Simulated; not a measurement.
Values are calculated unless marked as measured or tabulated.
Task: Spin polarisation of the 6p5 shell in At. Start: [Hg] 6p(up 2.5, down 2.5); electrons of 6p are moved from spin down to spin up, other shells keep equal spins. Level of theory: scalar-relativistic Kohn-Sham, PBE, spin-polarised, spherical densities, finite nucleus; Fermi nuclear charge, rms radius of each element as measured or else 0.836 A^(1/3) + 0.57 fm (a radial shooting solver on a logarithmic mesh with Libxc functionals). Estimate the energy gained and the exchange splitting at a moment of 1 Bohr magnetons.

Result: At moment 1 the spin-polarisation energy is -0.146 eV and the 6p exchange splitting 0.583 eV, that is 0.583 eV per Bohr magneton; E = -I m^2/4 would give I = 0.583 eV.

Timing: two timed runs behind this needed 0.39 s of wall time each, on one thread (processor not recorded).
